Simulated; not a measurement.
Reactions of `[CH3][AlH][C]#N`.

Calculated with an electronic-structure code (gas phase, PBE0-D4/def2-TZVP geometries, no zero-point term in ΔE). CCSD(T)/CBS is the MP2 limit (def2-TZVPP, def2-QZVPP) plus CCSD(T) − MP2 in def2-TZVPP, frozen cores. This one scheme is used for every species. Double bonds are as drawn, so ΔE can hold a change between cis and trans. DFT in def2-TZVPP. B3LYP here is the variant with VWN-RPA as its local correlation; programs differ in this. def2 core potentials past Kr. For Ga, Ge, I, Na, Se, Sn, Te outer-core shells are correlated without core-valence functions, which leaves a few kJ/mol of doubt a bond. Scalar relativity is left out up to krypton. Each species was taken in one conformer, which may not be the lowest. Close contacts that the SMILES don't draw, and that count in the energies: H···Al 1.94 Å in `B[Se][AlH][CH3]`.

```json
{"reaction": "`[CH3][AlH][C]#N` + `O[Si](F)(Cl)[TeH]` → `N#[C][AlH][Cl]` + `C[Si](O)(F)[TeH]`", "CCSD(T)/CBS(def2) (kcal/mol)": "-17.1"}
{"reaction": "`[CH3][AlH][C]#N` + `[CH3][GeH3]` → `[CH3][GeH2][AlH][C]#N` + CH₄", "CCSD(T)/CBS(def2) (kcal/mol)": "-6.5"}
{"reaction": "`[CH3][AlH][C]#N` → `C[C]1=[N][AlH]1`", "CCSD(T)/CBS(def2) (kcal/mol)": "42.2"}
{"reaction": "`[CH3][AlH][C]#N` + `[OH][Na]` → `N#[C][AlH][OH]` + `[CH3][Na]`", "CCSD(T)/CBS(def2) (kcal/mol)": "-1.1"}
{"reaction": "`[CH3][AlH][C]#N` + `C[S][Ga]([Cl])[Cl]` → `[CH3][AlH][S]C` + `N#[C][Ga]([Cl])[Cl]`", "CCSD(T)/CBS(def2) (kcal/mol)": "6.2"}
{"reaction": "`[CH3][AlH][C]#N` + `C/C=C/I` → `[CH3][AlH]/[CH]=C/I` + `CC#N`", "CCSD(T)/CBS(def2) (kcal/mol)": "8.1"}
{"reaction": "`[CH3][AlH][C]#N` + `B[Se][SiH2]C` → `B[Se][AlH][CH3]` + `C[SiH2]C#N`", "CCSD(T)/CBS(def2) (kcal/mol)": "?"}
{"reaction": "`[CH3][AlH][C]#N` + `B[SiH2]C[SiH3]` → `B[SiH2][CH2][AlH][CH3]` + `N#C[SiH3]`", "CCSD(T)/CBS(def2) (kcal/mol)": "?"}
{"reaction": "`[CH3][AlH][C]#N` + `[CH3][SnH]([OH])[SH]` → `C[O][SnH]([CH3])[SH]` + `N#[C][AlH2]`", "CCSD(T)/CBS(def2) (kcal/mol)": "25.8"}
{"reaction": "`[CH3][AlH][C]#N` + H₂O → `N#[C][AlH][OH]` + CH₄", "CCSD(T)/CBS(def2) (kcal/mol)": "?"}
```

(1) Fill in the missing values. (Best estimate.)

Largest T1 diagnostic: 0.017, for `C[C]1=[N][AlH]1`.

Answers

(1) Computed: `[CH3][AlH][C]#N` + `B[Se][SiH2]C` → `B[Se][AlH][CH3]` + `C[SiH2]C#N`: -8.5 kcal/mol; `[CH3][AlH][C]#N` + `B[SiH2]C[SiH3]` → `B[SiH2][CH2][AlH][CH3]` + `N#C[SiH3]`: +7.3 kcal/mol; `[CH3][AlH][C]#N` + H₂O → `N#[C][AlH][OH]` + CH₄: -33.3 kcal/mol.

Wall-clock times of runs on species here (3 to 15 atoms): PBE0-D4/def2-TZVPP single point (27 runs), 0.2 to 5.5 s each on 2 to 4 threads, plus one NVIDIA H100 GPU for one of the runs; MP2/def2-QZVPP single point (18 runs), 3.7 to 58 s each on 2 to 4 threads, plus one NVIDIA H100 GPU for one of the runs; PBE0-D4/def2-TZVP relaxation (27 runs), 0.8 s to 2.9 min each on 2 to 4 threads, plus one NVIDIA H100 GPU for one of the runs; PBE0-D4/def2-TZVP vibrational analysis (20 runs), 0.8 s to 4.1 min each on 2 to 4 threads. They ran on various AMD EPYC, Arm Neoverse and Intel Xeon processors (where recorded). Some hosts and some GPUs were shared with other jobs. The program was a development build.
